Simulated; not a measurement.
Born–Oppenheimer molecular dynamics of C2H6ClGeN (11 atoms, charge 0, multiplicity 1). It starts at the highest image of a converged band. Of that band: The profile has 2 maxima (images 2, 4) with wells between them (image 3): this band takes more than one step, which may be the mechanism or a detour left from its start path. Neighbouring images differ by up to 3.5 eV, so the band resolves the path poorly. A vibrational analysis at the climbing image gives one clearly imaginary mode, 2060i cm⁻¹: a first-order saddle point.

These are results of an electronic-structure code, RKS B3LYP/def2-SVP, not measurements.

```yaml
ensemble: NVE (velocity Verlet)
time_step: 0.5 fs
steps_asked: 200
starting_velocities_drawn_for: 300 K
seed: 8488
```

Frames 5 fs apart, positions in Å, forces in eV/Å.

Velocities at 30 fs (Å/ps):

```
N -13.05 -15.76 -0.22
C 8.18 13.01 -1.06
Ge 0.25 -0.20 0.48
C -0.73 2.97 6.32
Cl -0.34 0.06 -2.16
H 9.64 17.01 -12.36
H 61.99 64.85 -37.58
H -10.59 -7.39 2.93
H 17.39 -7.32 4.93
H -4.83 0.18 4.45
H 12.91 -26.21 19.51
```

```xyz
11
Properties=species:S:1:pos:R:3:forces:R:3 time_fs=30 energy_less_start_eV=-0.761 T=954
N 0.236 1.670 1.736 1.23 1.40 -0.06
C 0.212 1.470 0.463 0.52 0.95 -2.00
Ge -0.838 -0.073 -0.281 1.23 1.30 -1.34
C 0.427 -1.310 -1.230 0.46 0.57 -1.02
Cl 1.708 -1.962 -0.137 0.07 0.06 0.26
H -0.213 0.840 2.093 0.14 0.58 2.85
H 0.849 2.581 2.220 -2.16 -3.36 -1.08
H -1.596 -0.968 0.600 -0.98 -1.00 1.22
H -1.796 0.561 -1.356 0.25 -0.20 0.32
H -0.140 -2.201 -1.565 0.17 0.42 -0.20
H 0.980 -0.801 -2.101 -0.93 -0.72 1.05
11
Properties=species:S:1:pos:R:3:forces:R:3 time_fs=35 energy_less_start_eV=-1.383 T=1481
N 0.194 1.622 1.726 1.48 0.83 0.99
C 0.252 1.536 0.440 -1.26 -1.58 -1.43
Ge -0.835 -0.072 -0.280 0.78 -0.03 0.90
C 0.423 -1.297 -1.201 -0.71 -0.83 0.99
Cl 1.707 -1.962 -0.146 0.30 -0.24 0.77
H -0.214 0.862 2.390 0.91 1.95 -0.56
H 0.848 2.457 1.984 -1.68 -1.99 1.10
H -1.708 -1.057 0.696 0.56 0.74 -0.41
H -1.718 0.522 -1.333 -0.66 0.23 -0.61
H -0.147 -2.154 -1.561 -0.20 -0.23 -0.16
H 0.994 -0.931 -2.001 0.48 1.16 -1.58
11
Properties=species:S:1:pos:R:3:forces:R:3 time_fs=40 energy_less_start_eV=-1.032 T=1183
N 0.156 1.569 1.714 3.99 3.87 2.24
C 0.269 1.573 0.393 -1.85 -2.47 1.06
Ge -0.829 -0.071 -0.277 -0.38 0.67 0.12
C 0.414 -1.294 -1.169 0.77 -0.08 -2.34
Cl 1.708 -1.964 -0.150 0.29 -0.30 0.71
H -0.118 1.126 2.654 -0.70 -0.70 -2.22
H 0.862 2.342 2.120 -1.84 -1.47 -0.76
H -1.721 -1.012 0.731 0.64 0.76 -0.52
H -1.754 0.512 -1.407 0.07 -0.28 0.25
H -0.181 -2.132 -1.585 0.16 0.06 0.23
H 0.995 -0.885 -2.079 -1.15 -0.06 1.22
11
Properties=species:S:1:pos:R:3:forces:R:3 time_fs=45 energy_less_start_eV=-0.418 T=661
N 0.152 1.541 1.704 4.43 5.00 0.65
C 0.250 1.564 0.369 -1.19 -1.79 2.60
Ge -0.825 -0.068 -0.273 0.50 1.94 -1.72
C 0.413 -1.296 -1.169 -1.00 -0.72 0.67
Cl 1.710 -1.967 -0.150 0.23 -0.07 0.22
H -0.190 1.247 2.613 -1.44 -1.85 -0.69
H 0.891 2.379 2.323 -1.93 -1.96 -2.39
H -1.620 -0.823 0.689 -0.94 -0.87 1.36
H -1.786 0.451 -1.438 0.36 -0.26 0.49
H -0.194 -2.118 -1.569 0.04 -0.22 0.06
H 0.820 -0.798 -2.005 0.95 0.80 -1.24
11
Properties=species:S:1:pos:R:3:forces:R:3 time_fs=50 energy_less_start_eV=-1.093 T=1235
N 0.203 1.577 1.694 -6.89 -7.41 -3.07
C 0.209 1.518 0.391 0.23 -0.54 0.46
Ge -0.819 -0.059 -0.274 -0.07 0.20 1.00
C 0.402 -1.303 -1.173 0.05 0.98 -0.91
Cl 1.715 -1.970 -0.148 0.11 0.16 -0.14
H -0.515 0.992 2.418 2.03 1.23 -1.86
H 0.650 2.183 2.167 4.60 6.26 4.45
H -1.660 -0.761 0.873 0.27 0.14 -0.14
H -1.758 0.339 -1.380 -0.51 0.27 -0.53
H -0.193 -2.147 -1.543 0.13 0.02 -0.25
H 0.762 -0.635 -2.041 0.06 -1.32 0.99
11
Properties=species:S:1:pos:R:3:forces:R:3 time_fs=55 energy_less_start_eV=-0.056 T=352
N 0.196 1.563 1.681 2.35 3.50 0.45
C 0.172 1.464 0.418 1.81 1.39 -2.49
Ge -0.813 -0.050 -0.272 -1.39 -0.77 1.13
C 0.388 -1.299 -1.185 -0.47 -1.09 1.44
Cl 1.720 -1.973 -0.147 -0.11 0.27 -0.22
H -0.497 0.924 1.912 -1.57 -1.26 3.85
H 0.806 2.511 2.333 -2.28 -3.33 -1.81
H -1.671 -0.699 1.056 0.72 0.35 -1.12
H -1.819 0.277 -1.404 -0.02 0.23 0.15
H -0.167 -2.171 -1.568 0.06 0.29 -0.15
H 0.768 -0.685 -1.961 0.91 0.41 -1.23
11
Properties=species:S:1:pos:R:3:forces:R:3 time_fs=60 energy_less_start_eV=-0.590 T=817
N 0.199 1.578 1.681 -7.89 -11.70 -6.26
C 0.170 1.435 0.398 2.06 2.29 -1.19
Ge -0.812 -0.042 -0.267 -1.11 -0.43 -0.68
C 0.371 -1.305 -1.181 1.55 0.46 -0.89
Cl 1.724 -1.974 -0.147 -0.33 0.09 0.01
H -0.529 0.830 2.083 1.84 1.96 1.21
H 0.536 2.218 2.158 4.54 8.30 6.14
H -1.535 -0.569 1.018 -0.11 -0.37 0.13
H -1.888 0.268 -1.403 0.48 0.10 0.63
H -0.138 -2.156 -1.635 -0.25 -0.17 0.00
H 0.910 -0.746 -2.020 -0.77 -0.53 0.90
11
Properties=species:S:1:pos:R:3:forces:R:3 time_fs=65 energy_less_start_eV=-0.662 T=870
N 0.138 1.513 1.653 1.03 3.34 3.65
C 0.205 1.448 0.354 0.34 1.04 2.06
Ge -0.814 -0.036 -0.264 0.38 -0.81 -0.57
C 0.378 -1.310 -1.187 0.08 -1.09 0.11
Cl 1.726 -1.974 -0.148 -0.37 -0.08 0.17
H -0.304 1.012 2.530 0.17 -0.28 -2.59
H 0.584 2.480 2.378 -0.81 -2.69 -3.02
H -1.428 -0.535 1.005 -0.63 -0.90 0.72
H -1.875 0.292 -1.285 -0.43 0.35 -0.38
H -0.153 -2.155 -1.686 0.09 0.23 0.58
H 0.944 -0.859 -1.978 0.15 0.88 -0.73
11
Properties=species:S:1:pos:R:3:forces:R:3 time_fs=70 energy_less_start_eV=-0.967 T=1125
N 0.087 1.490 1.666 2.73 4.25 -0.91
C 0.249 1.482 0.344 -1.07 -0.65 1.09
Ge -0.815 -0.033 -0.262 0.03 -1.35 0.70
C 0.392 -1.329 -1.195 0.78 0.88 -0.59
Cl 1.725 -1.975 -0.147 -0.31 -0.07 0.16
H -0.057 1.099 2.564 -1.79 -3.11 0.64
H 0.532 2.324 2.072 0.41 0.65 -0.39
H -1.439 -0.677 1.105 0.22 0.10 -1.01
H -1.933 0.388 -1.225 -0.11 0.05 -0.13
H -0.169 -2.143 -1.635 -0.17 -0.61 -0.07
H 0.960 -0.827 -2.026 -0.70 -0.14 0.50
11
Properties=species:S:1:pos:R:3:forces:R:3 time_fs=75 energy_less_start_eV=-0.676 T=881
N 0.068 1.510 1.675 3.77 3.28 0.19
C 0.271 1.503 0.357 -2.05 -1.62 0.26
Ge -0.816 -0.034 -0.259 -0.09 -0.92 -0.45
C 0.413 -1.338 -1.210 -1.17 -0.23 -0.06
Cl 1.723 -1.976 -0.145 -0.13 0.15 0.04
H -0.122 0.725 2.462 0.05 1.95 -1.95
H 0.680 2.460 1.778 -1.92 -2.90 2.22
H -1.417 -0.813 1.013 0.16 0.34 -0.48
H -2.011 0.493 -1.194 0.67 -0.40 0.39
H -0.190 -2.212 -1.575 0.60 0.58 0.04
H 0.875 -0.786 -2.036 0.10 -0.21 -0.20
11
Properties=species:S:1:pos:R:3:forces:R:3 time_fs=80 energy_less_start_eV=-1.309 T=1419
N 0.094 1.559 1.677 1.22 0.58 -2.17
C 0.255 1.496 0.373 -0.62 0.20 -0.88
Ge -0.817 -0.037 -0.257 1.28 -0.43 -1.15
C 0.417 -1.347 -1.224 -0.40 1.39 0.36
Cl 1.719 -1.976 -0.143 0.01 0.35 -0.07
H -0.214 0.671 2.043 -0.20 0.32 2.20
H 0.643 2.356 2.026 -0.46 -0.81 1.48
H -1.374 -0.897 0.834 -0.51 -0.47 1.08
H -1.964 0.520 -1.097 -0.15 -0.04 -0.36
H -0.125 -2.217 -1.527 -0.56 -0.68 -0.55
H 0.806 -0.785 -2.089 0.40 -0.42 0.06
11
Properties=species:S:1:pos:R:3:forces:R:3 time_fs=85 energy_less_start_eV=-0.715 T=915
N 0.138 1.611 1.648 -1.16 -2.84 4.84
C 0.229 1.493 0.373 1.27 1.68 -1.31
Ge -0.814 -0.043 -0.258 0.64 -1.26 0.01
C 0.408 -1.339 -1.233 -0.60 -0.36 -0.76
Cl 1.716 -1.974 -0.141 -0.09 0.40 -0.13
H -0.355 0.761 2.013 0.15 1.02 1.10
H 0.514 2.086 2.648 -0.23 -0.02 -4.03
H -1.416 -1.038 0.841 0.14 0.62 0.00
H -1.944 0.533 -1.077 -0.41 0.06 -0.55
H -0.126 -2.277 -1.567 0.16 0.99 0.24
H 0.836 -0.858 -2.146 0.11 -0.29 0.59
```

Of the whole run (100 fs, mean temperature of the second half 998 K): The conserved energy stayed within 1.8 meV per atom of its start (net change 0.037 meV per atom), so the integration is sound. The kinetic energy rose, since the run started high on the potential surface and went downhill. A run of 0.1 ps of so small a system gives no equilibrium averages. The orbitals stay closed-shell, which can raise the energy where a bond breaks towards radicals; this wasn't checked here.

Time of the run: 5.7 min on 2 threads of AMD EPYC 9R45 96-Core Processor (Zen 5), on a shared host, peak memory 0.34 GiB.
